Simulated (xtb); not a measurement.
F₄MoO, charge +1, quartet, geometry from GFN2-xTB of the parent state (such geometries of metal compounds can be far from the true shape) (a state made from the parent by changing its charge; the spin is typed, not shown lowest). The run converges with no HOMO–LUMO gap and fractional occupations, one electron being shared equally by two degenerate orbitals, so its energy and charges are not those of a single quartet configuration.

xtb was given this input:
```
$ xtb mol.xyz --gfn 1 --chrg 1 --uhf 3 --json

# file mol.xyz
6

Mo     0.06147091    -0.03387881     0.05793728
O      1.14984763    -0.63372208     1.08374922
F     -1.12609422     0.62063073    -1.06136126
F      0.00314904     1.59071839     0.78506936
F      1.03705102    -0.28749738    -1.41017703
F     -1.22305687    -1.20244210     0.45276230
```

### Question
Give the total energy at the level xtb with GFN1-xTB.

### Answer
-724.8038 eV

### Question
Give the partial charges in atom order at the level GFN1-xTB.

### Answer
Mo1 2.38, O2 -0.42, F3 -0.25, F4 -0.24, F5 -0.24, F6 -0.24
